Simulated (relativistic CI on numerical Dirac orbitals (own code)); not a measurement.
No2+: sensitivity of the levels to the model

Base calculation: Dirac-Coulomb-Breit CI, separate exchange-only KLI orbitals for each configuration, a model potential for QED, valence Slater integrals scaled by 0.85, P86 correlation energy added to each configuration.

CI space (outside the closed core [Xe] 4f14 5d10 6s2): 5f14 6p6, 5f13 6p6 7s, 5f13 6p6 6d, 5f13 6p6 7p, 5f13 6p6 8s, 5f14 6p5 6d, 5f13 6p6 6f, 5f13 6p6 7d, 5f13 6p6 8p, 5f13 6p6 9s, 5f13 6p6 8d, 5f13 6p6 9p, 5f13 6p6 7f, 5f13 6p6 5g, 5f14 6p5 6f, 5f14 6p5 7s. Double excitations out of closed p, d and f shells are left out; levels of such configurations are missing from the list, as are those of other unlisted configurations, and high levels can miss mixing partners.

Variants: (1) no correlation estimate; (2) valence Slater integrals scaled by 0.75; (3) one mean potential for all configurations; (4) only the first 3 configurations. Shifts of the energy above 5f14 6p6 1S_0, in cm⁻¹, for the lowest level and the first level of each name with at least 55 % of one term (blank where a level changes its place among those of its configuration and J or its character, or is not in the variant):

| Level | Base | Δ(1) | Δ(2) | Δ(3) | Δ(4) |
| --- | --- | --- | --- | --- | --- |
| 5f14 6p6 1S_0 | 0.0 | 0.0 | 0.0 | 0.0 | 0.0 |
| 5f13 6p6 7s 3F°_4 | 35332.0 | -6706.8 | +143.9 | +3932.0 | -400.5 |
| 5f13 6p6 6d 3P°_2 | 42962.8 | -4576.3 | +1013.1 | +1390.2 | -174.1 |
| 5f13 6p6 6d 3D°_3 | 49885.0 | -4667.3 | +147.3 | +1533.2 | -343.6 |
| 5f13 6p6 6d 3H°_6 | 50215.5 | -4573.1 | +343.7 | +1724.1 | -474.3 |
| 5f13 6p6 6d 3P°_1 | 52921.7 | -4576.1 | +475.9 | +1862.9 | +199.4 |
| 5f13 6p6 7s 3F°_2 | 53967.7 | -7511.6 | -24.3 | +4472.8 | -453.1 |
| 5f13 6p6 6d 3G°_5 | 55756.8 | -4574.3 | -307.8 | +1810.4 | -452.2 |
| 5f13 6p6 6d 3P°_0 | 64107.3 | -4578.3 | +771.8 | +2190.4 | -95.7 |
| 5f13 6p6 6d 3H°_4 | 65216.2 | -4573.5 | +336.6 | +1944.4 | -470.6 |
| 5f13 6p6 6d 3D°_1 | 68975.1 | -4576.1 | +106.8 | +2253.4 | -342.6 |
| 5f13 6p6 6d 3G°_3 | 71084.9 | -4584.5 | -356.1 | +2056.5 | -354.1 |
| 5f13 6p6 6d 1P°_1 | 74252.8 | -4619.0 | -884.5 | +2581.2 | +4258.1 |
| 5f13 6p6 7p 3D_3 | 74439.5 | -7853.8 | +137.5 | +5847.3 |  |
| 5f13 6p6 7p 3G_5 | 87488.4 | -7852.7 | +103.3 | +6253.1 |  |
| 5f13 6p6 7p 3F_4 | 89095.6 | -7853.0 | -91.0 | +6389.8 |  |
| 5f13 6p6 7p 3G_3 | 92769.3 | -7853.8 | +10.4 | +6702.5 |  |
| 5f13 6p6 7p 3D_1 | 105051.1 | -7853.0 | +79.2 | +7045.3 |  |
| 5f13 6p6 7p 3F_2 | 106638.7 | -7853.2 | -118.5 | +7181.2 |  |
| 5f13 6p6 8s 3F°_4 | 121001.0 | -8536.7 | +60.0 | +7243.5 |  |
| 5f13 6p6 8s 1F°_3 | 121189.3 | -8537.4 | +38.4 | +7243.4 |  |
| 5f13 6p6 7d 3P°_2 | 128215.2 | -8258.9 | +162.8 | +6985.1 |  |

For a near-neutral ion this model can misplace configurations by up to about 10,000 cm⁻¹ (more where the count of f electrons changes) and terms by 10 to 25 % of their spread. Rates follow the energies as ν³ (E1, M1) or ν⁵ (E2), so they and the lifetimes can be off by large factors. The fine structure of a lone outer electron comes out too small, for d and f at times inverted, and misplaced configurations move strength between like terms.

Ionisation energy from the two ground configurations alone: base 25.28 eV; no correlation estimate 23.82 eV; valence Slater integrals scaled by 0.75 25.29 eV. The NIST ASD value (semi-empirical) is 25.8 eV. The gap of more than 2 % comes from missing correlation, or from a tabulated value that is itself an estimate.

LS names give the leading component of a level, which can be under half, so a name can repeat, a term be missing and a line seem to break the LS rules.

Run times: 5 timed runs behind this needed 0.57 to 4.3 s of wall time each (median 4.3 s), on one thread of Arm Neoverse N1 or Intel Xeon Platinum 8375C (Ice Lake). The hosts were shared, so the times are rough.
